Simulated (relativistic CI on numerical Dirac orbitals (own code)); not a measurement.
Radial Dirac CI calculation of Ru2+.

Command:

```sh
python run_levels.py task.json out
```

Input:

```
atom Ru  Z=44  charge=2  electrons=42
nucleus A=102  rms_radius_fm=4.4809
hamiltonian dirac-coulomb  breit=on  qed=on  c_scale=1
orbitals kli  potential=per-configuration
slater_scale 1.2
correlation none
mixing on
grid step=0.0125 r_max=67.1
scf mixing=0.4 start=green max_iterations=150 tolerance=2e-08 node_fill=0.05
configurations
  [Kr] 4d6
  [Kr] 4d5 5s
end
```

Output:

```
SCF 1: [Kr] 4d6
 iter      energy (Ha)   residual   last orbital (Ha)
    1     -4514.947662   2.03e+00     -2.19466
    2     -4527.163650   6.34e-01     -1.27911
    3     -4528.385654   1.27e-01     -1.05450
    4     -4528.425938   7.36e-02     -1.15152
    5     -4528.438447   2.03e-02     -1.11582
    6     -4528.438629   8.17e-04     -1.09420
    7     -4528.438695   1.93e-04     -1.09506
    8     -4528.438713   3.45e-05     -1.09512
    9     -4528.438711   2.23e-06     -1.09508
   10     -4528.438711   1.04e-06     -1.09508
   11     -4528.438711   4.71e-08     -1.09508
   12     -4528.438711   1.13e-08     -1.09508
SCF 2: [Kr] 4d5 5s
 iter      energy (Ha)   residual   last orbital (Ha)
    1     -4515.880188   1.97e+00     -1.21515
    2     -4526.948462   6.39e-01     -0.95063
    3     -4528.178417   1.26e-01     -0.86491
    4     -4528.223053   5.77e-02     -0.87772
    5     -4528.228683   2.11e-02     -0.86834
    6     -4528.228470   9.09e-04     -0.85808
    7     -4528.228457   1.98e-04     -0.85779
    8     -4528.228476   7.45e-05     -0.85764
    9     -4528.228472   7.77e-07     -0.85760
   10     -4528.228471   3.96e-07     -0.85760
   11     -4528.228471   1.20e-08     -0.85760
orbital energies (Ha): 3p3/2 -17.2038  3d3/2 -11.1526  3d5/2 -10.9939  4s -3.7449  4p1/2 -2.7296  4p3/2 -2.6071  4d3/2 -1.1084  4d5/2 -1.0951
configuration averages (Ha): Dirac-Coulomb, Breit, QED
  4d6                          -4528.438711    2.844653    1.900994
  4d5 5s                       -4528.228471    2.845345    1.901532
levels: no., configuration, term, J, E (cm-1), weight
   1 4d6                    5D   4                0.0  0.99
   2 4d6                    5D   3             1043.1  0.99
   3 4d6                    5D   2             1713.3  0.99
   4 4d6                    5D   1             2138.9  0.98
   5 4d6                    5D   0             2345.3  0.98
   6 4d5 5s                 7S   3            15707.5  1.00
   7 4d6                    3H   6            21191.6  0.99
   8 4d6                    3H   5            21543.9  0.91
   9 4d6                    3H   4            21619.9  0.77
  10 4d6                    3P   2            22138.6  0.96
  11 4d6                    3F   4            23492.2  0.73
  12 4d6                    3F   3            23886.4  0.84
  13 4d6                    3F   2            24391.7  0.98
  14 4d6                    3P   1            25259.2  0.96
lowest total energy -4523.840842 Ha
end: converged
```

Against the reference input this run has: Slater scale 1.2. The reference run ends at -4523.816999 Ha with Breit and QED terms.

With so few configurations and no correlation, terms lie too far apart (by 10 to 50 % or more near neutrality), their order can be wrong, and levels of other configurations are missing. Terms and fine structure of an open d or f shell near neutrality can be off by tens of per cent either way.

Run time about 0.13 s of CPU on one thread of Neoverse-V2 (shared host).
